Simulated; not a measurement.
Nudged elastic band run: BBrH$_{5}$NO

The input (input.yaml):

```yaml
crystal:
  periodic: [false, false, false]
  atoms:
    - { symbol: B, position_ang: [-0.383987, 0.054092, -0.256475] }
    - { symbol: O, position_ang: [-0.53805, 0.450659, 1.070352] }
    - { symbol: H, position_ang: [-1.330596, 0.091475, 1.510289] }
    - { symbol: H, position_ang: [0.589772, 0.490447, -0.839471] }
    - { symbol: "N", position_ang: [-1.281898, -0.810966, -0.924277] }
    - { symbol: H, position_ang: [-2.122105, -1.224895, -0.516754] }
    - { symbol: H, position_ang: [-1.132291, -1.082909, -1.89526] }
    - { symbol: Br, position_ang: [0.711088, 3.108958, 2.737395] }
    - { symbol: H, position_ang: [0.223868, 1.953439, 1.994002] }
basis:
  gaussian: { orbitals: def2-SVP }
hamiltonian:
  xc: revpbe
neb:
  order_check: false
  images: 5
  f_tol: 0.05
  max_iterations: 60
  final_atoms:
    - { symbol: B, position_ang: [-0.04525302, 0.52000948, -0.48426462] }
    - { symbol: O, position_ang: [-0.47342228, 0.04143854, 2.55197702] }
    - { symbol: H, position_ang: [-1.37055373, 0.33483882, 2.30534075] }
    - { symbol: H, position_ang: [1.03653479, 0.01809226, -0.28792029] }
    - { symbol: "N", position_ang: [-1.11594181, -0.19562954, -1.02540553] }
    - { symbol: H, position_ang: [-1.04337015, -1.19328544, -1.2297928] }
    - { symbol: H, position_ang: [-2.03000828, 0.21014274, -1.22998964] }
    - { symbol: Br, position_ang: [-0.26109926, 2.43614615, -0.11743329] }
    - { symbol: H, position_ang: [0.03891476, 0.858547, 2.39728941] }
  initial_path:
    images:
      - { positions_ang: [[-0.383987, 0.054092, -0.256475], [-0.53805, 0.450659, 1.070352], [-1.330596, 0.091475, 1.510289], [0.589772, 0.490447, -0.839471], [-1.281898, -0.810966, -0.924277], [-2.122105, -1.224895, -0.516754], [-1.132291, -1.082909, -1.89526], [0.711088, 3.108958, 2.737395], [0.223868, 1.953439, 1.994002]] }
      - { positions_ang: [[-0.24461614, 0.03094259, -0.13939719], [-0.39522784, 0.37361783, 1.32459579], [-1.23193332, 0.0438127, 1.71837243], [0.76294514, 0.30949934, -0.69757085], [-1.26786215, -0.59863673, -0.8741137], [-2.04454104, -1.14883704, -0.54999907], [-1.24199461, -0.54184397, -1.77186037], [0.34587755, 2.82291175, 1.99193992], [0.05315342, 1.73883352, 1.87783403]] }
      - { positions_ang: [[-0.10524528, 0.00779318, -0.02231939], [-0.25240567, 0.29657667, 1.57883957], [-1.13327064, -0.0038496, 1.92645587], [0.93611828, 0.12855168, -0.55567069], [-1.25382631, -0.38630747, -0.82395039], [-1.96697709, -1.07277907, -0.58324414], [-1.35169822, -0.00077893, -1.64846073], [-0.01933291, 2.5368655, 1.24648484], [-0.11756116, 1.52422805, 1.76166606]] }
      - { positions_ang: [[0.03412557, -0.01535623, 0.09475842], [-0.10958351, 0.2195355, 1.83308336], [-1.03460796, -0.05151191, 2.1345393], [1.10929142, -0.05239598, -0.41377054], [-1.23979046, -0.1739782, -0.77378709], [-1.88941313, -0.99672111, -0.6164892], [-1.46140183, 0.5402861, -1.5250611], [-0.38454336, 2.25081925, 0.50102976], [-0.28827574, 1.30962257, 1.64549809]] }
      - { positions_ang: [[0.00766604, 0.16309901, -0.09824926], [-0.2308631, 0.16016985, 2.07271458], [-1.14658988, 0.07727167, 2.19147312], [1.08503921, -0.0288999, -0.37182046], [-1.19850758, -0.18119531, -0.8576599], [-1.60739881, -1.06224255, -0.82092374], [-1.65093731, 0.43023831, -1.42670394], [-0.34339533, 2.31259488, 0.29487541], [-0.17921224, 1.15926404, 1.8960952]] }
      - { positions_ang: [[-0.01879349, 0.34155424, -0.29125694], [-0.35214269, 0.1008042, 2.3123458], [-1.25857181, 0.20605525, 2.24840694], [1.060787, -0.00540382, -0.32987038], [-1.1572247, -0.18841242, -0.94153272], [-1.32538448, -1.127764, -1.02535827], [-1.8404728, 0.32019053, -1.32834679], [-0.3022473, 2.37437051, 0.08872106], [-0.07014874, 1.00890552, 2.1466923]] }
      - { positions_ang: [[-0.04525302, 0.52000948, -0.48426462], [-0.47342228, 0.04143854, 2.55197702], [-1.37055373, 0.33483882, 2.30534075], [1.03653479, 0.01809226, -0.28792029], [-1.11594181, -0.19562954, -1.02540553], [-1.04337015, -1.19328544, -1.2297928], [-2.03000828, 0.21014274, -1.22998964], [-0.26109926, 2.43614615, -0.11743329], [0.03891476, 0.858547, 2.39728941]] }
```

Launched with:

```bash
$ dft run input.yaml --threads 2 --pin off --max-ram 3072MiB --backend cpu --events-out ev --progress --plain --runs-dir out
```

Output, in part (warnings, iteration lines, the closing report on the highest movable image, with atoms numbered from 0):

```
NEB end point (image 0): max|allowed force component| = 2.954e-2 eV/Å (the criterion of neb.relax_end_points is 1.000e-2)
NEB end point (image 6): max|allowed force component| = 1.373e-2 eV/Å (the criterion of neb.relax_end_points is 1.000e-2)
NEB iter   1: max|band force component| = 2.141e1 eV/Å  barrier→ = 5.8552 eV  barrier← = 5.3712 eV  Δτ_max = 0.1978 Å  (191 SCF iters)
NEB iter   2: max|band force component| = 6.221e0 eV/Å  barrier→ = 1.8744 eV  barrier← = 1.3904 eV  Δτ_max = 0.1955 Å  (170 SCF iters)
NEB iter   3: max|band force component| = 2.699e0 eV/Å  barrier→ = 1.3984 eV  barrier← = 0.9143 eV  Δτ_max = 0.1963 Å  (161 SCF iters)
NEB iter   4: max|band force component| = 9.936e-1 eV/Å  barrier→ = 1.2306 eV  barrier← = 0.7465 eV  Δτ_max = 0.1730 Å  (161 SCF iters)
NEB iter   5: max|band force component| = 8.716e-1 eV/Å  barrier→ = 1.1714 eV  barrier← = 0.6874 eV  Δτ_max = 0.1128 Å  (151 SCF iters)
NEB iter   6: max|band force component| = 6.092e-1 eV/Å  barrier→ = 1.1298 eV  barrier← = 0.6458 eV  Δτ_max = 0.1991 Å  (141 SCF iters)
NEB iter   7: max|band force component| = 7.088e-1 eV/Å  barrier→ = 1.1520 eV  barrier← = 0.6680 eV  Δτ_max = 0.0998 Å  (146 SCF iters)
NEB iter   8: max|band force component| = 6.536e-1 eV/Å  barrier→ = 1.0770 eV  barrier← = 0.5929 eV  Δτ_max = 0.0814 Å  (142 SCF iters)
NEB iter   9: max|band force component| = 5.647e-1 eV/Å  barrier→ = 1.0519 eV  barrier← = 0.5679 eV  Δτ_max = 0.0996 Å  (146 SCF iters)
NEB iter  10: max|band force component| = 3.804e-1 eV/Å  barrier→ = 1.0318 eV  barrier← = 0.5478 eV  CI = image 4  Δτ_max = 0.0994 Å  (143 SCF iters)
NEB iter  11: max|band force component| = 8.496e-1 eV/Å  barrier→ = 1.1542 eV  barrier← = 0.6701 eV  CI = image 4  Δτ_max = 0.0501 Å  (143 SCF iters)
NEB iter  12: max|band force component| = 6.170e-1 eV/Å  barrier→ = 1.1903 eV  barrier← = 0.7063 eV  CI = image 4  Δτ_max = 0.0996 Å  (144 SCF iters)
NEB iter  13: max|band force component| = 5.104e-1 eV/Å  barrier→ = 1.2216 eV  barrier← = 0.7375 eV  CI = image 4  Δτ_max = 0.1670 Å  (144 SCF iters)
NEB iter  14: max|band force component| = 5.708e-1 eV/Å  barrier→ = 1.2063 eV  barrier← = 0.7223 eV  CI = image 4  Δτ_max = 0.0825 Å  (155 SCF iters)
NEB iter  15: max|band force component| = 4.132e-1 eV/Å  barrier→ = 1.1877 eV  barrier← = 0.7037 eV  CI = image 4  Δτ_max = 0.0845 Å  (144 SCF iters)
NEB iter  16: max|band force component| = 1.698e-1 eV/Å  barrier→ = 1.1687 eV  barrier← = 0.6847 eV  CI = image 4  Δτ_max = 0.0709 Å  (131 SCF iters)
NEB iter  17: max|band force component| = 2.160e-1 eV/Å  barrier→ = 1.1555 eV  barrier← = 0.6715 eV  CI = image 4  Δτ_max = 0.0355 Å  (143 SCF iters)
NEB iter  18: max|band force component| = 1.418e-1 eV/Å  barrier→ = 1.1553 eV  barrier← = 0.6713 eV  CI = image 4  Δτ_max = 0.0348 Å  (137 SCF iters)
NEB iter  19: max|band force component| = 8.183e-2 eV/Å  barrier→ = 1.1534 eV  barrier← = 0.6694 eV  CI = image 4  Δτ_max = 0.0208 Å  (139 SCF iters)
NEB iter  20: max|band force component| = 4.757e-2 eV/Å  barrier→ = 1.1520 eV  barrier← = 0.6680 eV  CI = image 4  Δτ_max = 0.0358 Å  (126 SCF iters)
NEB iter  21: max|band force component| = 8.358e-2 eV/Å  barrier→ = 1.1504 eV  barrier← = 0.6664 eV  CI = image 4  Δτ_max = 0.0390 Å  (29 SCF iters)
NEB iter  22: max|band force component| = 5.396e-2 eV/Å  barrier→ = 1.1494 eV  barrier← = 0.6654 eV  CI = image 4  Δτ_max = 0.0282 Å  (137 SCF iters)
NEB iter  23: max|band force component| = 5.273e-2 eV/Å  barrier→ = 1.1487 eV  barrier← = 0.6646 eV  CI = image 4  Δτ_max = 0.0342 Å  (127 SCF iters)
NEB iter  24: max|band force component| = 5.134e-2 eV/Å  barrier→ = 1.1480 eV  barrier← = 0.6640 eV  CI = image 4  Δτ_max = 0.0367 Å  (137 SCF iters)
NEB iter  25: max|band force component| = 1.142e-1 eV/Å  barrier→ = 1.1471 eV  barrier← = 0.6631 eV  CI = image 4  Δτ_max = 0.0185 Å  (127 SCF iters)
NEB iter  26: max|band force component| = 1.451e-1 eV/Å  barrier→ = 1.1478 eV  barrier← = 0.6638 eV  CI = image 4  Δτ_max = 0.0092 Å  (133 SCF iters)
NEB iter  27: max|band force component| = 1.298e-1 eV/Å  barrier→ = 1.1477 eV  barrier← = 0.6637 eV  CI = image 4  Δτ_max = 0.0184 Å  (129 SCF iters)
NEB iter  28: max|band force component| = 4.090e-2 eV/Å  barrier→ = 1.1470 eV  barrier← = 0.6630 eV  CI = image 4  Δτ_max = 0.0000 Å  (267 SCF iters)
Total energy: -74323.59242650 eV, -2731.3416433335 hartree
Atom 0 at    -0.192931     0.495816    -0.003001 Å, force    -0.011228    -0.005004    -0.015613 eV/Å
Atom 1 at    -0.286258    -0.032447     1.592627 Å, force    -0.019122    -0.043108    -0.031727 eV/Å
Atom 2 at    -1.224000     0.112262     1.854806 Å, force    -0.000105     0.013175    -0.000711 eV/Å
Atom 3 at     0.957931     0.278366    -0.343440 Å, force     0.006987    -0.003660     0.006748 eV/Å
Atom 4 at    -1.351444    -0.055748    -0.706138 Å, force    -0.002551    -0.014912    -0.004641 eV/Å
Atom 5 at    -1.857827    -0.839995    -0.288391 Å, force     0.001600     0.004385     0.008750 eV/Å
Atom 6 at    -1.189588    -0.265713    -1.693930 Å, force     0.003497     0.005677     0.000085 eV/Å
Atom 7 at    -0.279491     2.588434     0.454249 Å, force    -0.004819     0.009530     0.007355 eV/Å
Atom 8 at     0.159409     0.749325     2.013019 Å, force     0.025742     0.033917     0.029754 eV/Å
Dipole moment:    -0.270764    -0.751749     0.474177 e Å
```

The run converged. The band force fell under the threshold earlier too, but the program's further tests of the path sent the band on. A vibrational analysis at the climbing image gives 2 clearly imaginary modes (399i, 86i cm⁻¹): a point of higher order, so a lower path passes nearby. The orbitals stay closed-shell, which can raise the energy where a bond breaks towards radicals; this wasn't checked here.

Final band (atoms are numbered from 1 in the order of the input):

| image | path coordinate (Å) | energy (eV) | B1–O2 (Å) | Br8–H9 (Å) | B1–Br8 (Å) |
| --- | --- | --- | --- | --- | --- |
| 0 | 0.00 | 0.00 | 1.39 | 1.46 | 4.42 |
| 1 | 1.07 | 0.01 | 1.40 | 1.46 | 4.21 |
| 2 | 2.13 | 0.05 | 1.40 | 1.46 | 3.73 |
| 3 | 3.20 | 0.65 | 1.44 | 1.56 | 2.82 |
| 4 | 4.27 | 1.15 | 1.68 | 2.45 | 2.14 |
| 5 | 5.67 | 0.78 | 1.81 | 2.66 | 2.04 |
| 6 | 7.08 | 0.48 | 3.10 | 2.98 | 1.96 |

Run time: 3.6 min on 2 threads of Arm Neoverse V1 (shared host), peak memory 0.14 GiB.
